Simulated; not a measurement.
Two isomers of CH7BOSi: A = `BOC[SiH3]`, B = `COB[SiH3]`.

Calculated with an electronic-structure code (gas phase, PBE0-D4/def2-TZVP geometries, no zero-point term in ΔE). CCSD(T)/CBS adds triple-zeta CCSD(T) − MP2 to the extrapolated MP2 energy (def2 sets, frozen cores). DFT in def2-TZVPP. B3LYP here is the variant with VWN-RPA as its local correlation; programs differ in this. One conformer a species, not always the lowest.

Task: Which is lower in electronic energy at CCSD(T)/CBS, and by how much? (Estimate.)

Result: the program gave: A, by 0.4 kcal/mol. So small a gap doesn't settle the order.

Task: Give E(B) − E(A) in kcal/mol with CCSD/def2-TZVPP, PBE-D4, HF/def2-TZVPP, B3LYP-D4, CCSD(T)/def2-TZVPP, PBE0-D4, B3LYP. (Estimate.)

Result: The calculation gave: CCSD/def2-TZVPP 0.2, PBE-D4 -1.6, HF/def2-TZVPP 1.0, B3LYP-D4 0.4, CCSD(T)/def2-TZVPP 0.1, PBE0-D4 -1.1, B3LYP -0.2. The order is the other way round with PBE-D4, PBE0-D4, B3LYP.

Task: Does the order hold for the free energy at 298.15 K (harmonic terms from PBE0-D4)? (Estimate.)

Result: The calculation gave: Yes: G(B) − G(A) = +0.8 kcal/mol, for one conformer each.

Largest T1 diagnostic: 0.014.

From BLYP to BHLYP (50 % exact exchange), in def2-TZVPP and without D4, E(B) − E(A) moves by +1.1 kcal/mol. Leaving LDA and LC-ωPBE aside and taking each functional with its dispersion term where it has one, the values, not all of them listed here, spread over 2.8 kcal/mol, from B97M-V to ωB97M-V.

Wall-clock times of runs on species here (11 atoms): LC-wPBE/def2-TZVPP single point (2 runs), 2.3 to 3.5 s each; B3LYP-D4/def2-TZVPP single point (2 runs), 4.3 to 6 s each; wB97M-V/def2-TZVPP single point (2 runs), 9.5 to 14 s each; CCSD(T)/def2-TZVPP single point (2 runs), 3.2 to 7.7 min each. They ran on 2 threads of Arm Neoverse V1 or Intel Xeon Platinum 8488C. The hosts were shared, so the times are rough. The program was a development build.
